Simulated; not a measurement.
Reactions of CH₃Cl₃Si (`C[Si](Cl)(Cl)Cl`).

Isolated molecules relaxed with PBE0-D4/def2-TZVP; ΔE leaves out vibrations. CCSD(T)/CBS is the MP2 limit (def2-TZVPP, def2-QZVPP) plus CCSD(T) − MP2 in def2-TZVPP, frozen cores. This one scheme is used for every species, atoms too. Functionals use def2-TZVPP. Open shells (•) are unrestricted, without spin–orbit coupling. def2 core potentials past Kr. For I outer-core shells are correlated without core-valence functions, so the limit isn't a true one: a few kJ/mol of doubt a bond, and 10 to 20 or more in all where bonds break to atoms. One conformer a species, not always the lowest.

| reaction | B2PLYP (eV) | ωB97X-V (eV) | PBE-D4 (eV) | HF/CBS(def2) (eV) | CCSD(T)/CBS(def2) (eV) |
| --- | --- | --- | --- | --- | --- |
| `C[Si](Cl)(Cl)Cl` + HI → `Cl[Si](Cl)(Cl)I` + CH₄ | -0.62 | -0.59 | -0.68 | -0.55 | -0.67 |
| `C[Si](Cl)(Cl)Cl` → `[CH2]` (triplet) + `Cl[SiH](Cl)Cl` | 5.01 | 5.23 | 5.20 | 3.53 | 5.13 |
| `C[Si](Cl)(Cl)Cl` + `C=CS` → `C=CS[Si](Cl)(Cl)Cl` + CH₄ | -0.40 | -0.41 | -0.51 | -0.24 | -0.46 |
| `C[Si](Cl)(Cl)Cl` + `N=C=O` → `O=C=N[Si](Cl)(Cl)Cl` + CH₄ | -0.87 | -0.82 | -0.74 | -0.99 | -0.83 |
| `C[Si](Cl)(Cl)Cl` + `[OH]`• → `[CH2][Si](Cl)(Cl)Cl`• + H₂O | -0.64 | -0.56 | -0.73 | -0.21 | -0.70 |
| `C[Si](Cl)(Cl)Cl` → `[CH2][Si](Cl)(Cl)Cl`• + H• | 4.69 | 4.75 | 4.64 | 3.58 | 4.79 |
| `C[Si](Cl)(Cl)Cl` + `C#N` → `C[Si](Cl)(Cl)C#N` + HCl | 0.66 | 0.69 | 0.67 | 0.69 | 0.68 |
| `C[Si](Cl)(Cl)Cl` + `N=C(O)CO` → `COCC(=N)O` + `Cl[SiH](Cl)Cl` | 0.93 | 0.92 | 0.96 | 0.83 | 0.98 |
| `C[Si](Cl)(Cl)Cl` + NH₃ → `C[Si](N)(Cl)Cl` + HCl | 0.34 | 0.34 | 0.39 | 0.29 | 0.35 |
| `C[Si](Cl)(Cl)Cl` → Cl₂ + `C[Si]Cl` | 5.76 | 5.98 | 5.63 | 5.86 | 5.88 |

Largest T1 diagnostic: 0.018, for `N=C=O`.

Wall-clock times of runs on species here (2 to 13 atoms): PBE-D4/def2-TZVPP single point (22 runs), 0.25 to 6.5 s each on 2 to 4 threads, plus one NVIDIA H100 GPU for one of the runs; PBE0-D4/def2-TZVP vibrational analysis (20 runs), 0.8 s to 4 min each on 2 to 4 threads, plus one NVIDIA H100 GPU for one of the runs. They ran on various AMD EPYC, Arm Neoverse and Intel Xeon processors (where recorded). Some hosts and some GPUs were shared, and the program was a development build.
